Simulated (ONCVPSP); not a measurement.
**Cutoff test, Cf (Z = 98), ONCV**

Cf, optimised norm-conserving Vanderbilt (ONCV), made with ONCVPSP 4.0.1 (revPBE, scalar-relativistic). Core [Xe] 4f14, reference 5d10 5f10 6s2 6p6 6d1 7s1. Waves: 6s+7s: rc 2.84 bohr, ncon 4, nbas 7, qcut 4.9 1/bohr, 2 projectors; 6p: rc 2.05 bohr, ncon 3, nbas 8, qcut 5.2 1/bohr, 2 projectors, debl 0.3 Ha; 5d+6d: rc 1.40 bohr, ncon 4, nbas 9, qcut 12.4 1/bohr, 2 projectors; 5f: rc 1.00 bohr, ncon 4, nbas 7, qcut 12.2 1/bohr, 1 projector. Local part: polynomial inside 0.75 bohr (lpopt 5, dvloc0 0 Ha). Core correction: Teter function, fcfact 4.5, rcfact 1.65.

In the p channel the program set the typed energies aside and used -0.884, 0.250 Ha.

For each optimised wave give the share of its norm inside rc, the residual kinetic energy above qcut (Ha) and the cutoffs (Ha) for errors of 10, 1, 0.1 and 0.01 mHa per electron.

| wave | norm inside rc | residual KE | 10 mHa | 1 mHa | 0.1 mHa | 0.01 mHa |
| --- | --- | --- | --- | --- | --- | --- |
| 6s | 0.997 | 2.2e-08 | 3.4 | 4.6 | 5.5 | 6.8 |
| 7s | 0.214 | 7.3e-07 | 2.5 | 4.1 | 8.3 | 10.3 |
| 6p | 0.785 | 4.1e-05 | 4.4 | 9.1 | 12.3 | 49.3 |
| p projector 2 | 0.095 | 3.8e-05 | 4.0 | 8.5 | 12.4 | 20.5 |
| 5d | 0.978 | 8.9e-08 | 45.5 | 54.1 | 61.4 | 67.2 |
| 6d | 0.030 | 2.1e-08 | 32.4 | 44.0 | 53.5 | 61.6 |
| 5f | 0.441 | 1.6e-03 | 63.0 | 79.7 | 185.6 | 216.9 |

The occupied waves need 80 Ha and 186 Ha for 1 and 0.1 mHa. Note: ghosts flagged at negative energy: s at -689.4 eV, s at -8.1 eV, p at -438.1 eV; no localised positive-energy state flagged. A true bound ghost makes a file unfit for plane-wave use. 1 of 4 tests not solved or not reliable.

Cost: the ONCVPSP run behind this needed 5.4 s of wall time on one thread (processor not recorded).
